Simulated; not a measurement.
Reactions of BH6NOSi, SMILES `NB[SiH2]O`.

Computed with an electronic-structure code on PBE0-D4/def2-TZVP structures; ΔE is electronic, products minus reactants. CCSD(T)/CBS adds triple-zeta CCSD(T) − MP2 to the extrapolated MP2 energy (def2 sets, frozen cores). This one scheme is used for every species. DFT in def2-TZVPP. def2 core potentials past Kr. For As, Ge, Sn outer-core shells are correlated without core-valence functions, which leaves a few kJ/mol of doubt a bond. Scalar relativity is left out up to krypton. One conformer a species, not always the lowest.

```csv
reaction,B2PLYP (kJ/mol),CCSD(T)/CBS(def2) (kJ/mol)
`NB[SiH2]O` + `C=[CH][AlH][CH3]` → `C=C[SiH2]BN` + `[CH3][AlH][OH]`,-58,-58
`NB[SiH2]O` + `N[SiH](O)O` → `O[SiH2]N[SiH](O)O` + `BN`,-108,-109
`NB[SiH2]O` + `NC([SiH3])[AsH2]` → `O[SiH2][AsH2]` + `NBC(N)[SiH3]`,-84,-83
`NB[SiH2]O` + `[F][Al]([Cl])[Cl]` → `N[BH][Al]([Cl])[Cl]` + `O[SiH2]F`,6,7
`NB[SiH2]O` + `OC[B](Cl)[GeH3]` → `O[SiH2][BH][GeH3]` + `NB(Cl)CO`,4,2
`NB[SiH2]O` + `N[CH2][SnH3]` → `N[BH][SnH3]` + `NC[SiH2]O`,-47,-48
`NB[SiH2]O` + `CC` → `CC[SiH2]O` + `BN`,-19,-21
`NB[SiH2]O` + `CBC` → `CB(C)BN` + `O[SiH3]`,6,5
`NB[SiH2]O` + `FCSC[SiH3]` → `O[SiH2]SC[SiH3]` + `NBCF`,-126,-128
`NB[SiH2]O` + `C[SiH](N)O` → `C[SiH](O)N[SiH2]O` + `BN`,-107,-107
```

Largest T1 diagnostic: 0.014, for `N[BH][SnH3]`.

Wall-clock times of runs on species here: PBE0-D4/def2-TZVP vibrational analysis (20 runs), 8 s to 2.9 min each. They ran on 2 to 4 threads of various AMD EPYC, Arm Neoverse and Intel Xeon processors (where recorded), plus one NVIDIA H100 GPU for one of the runs. Some shared hosts and GPUs; development build.
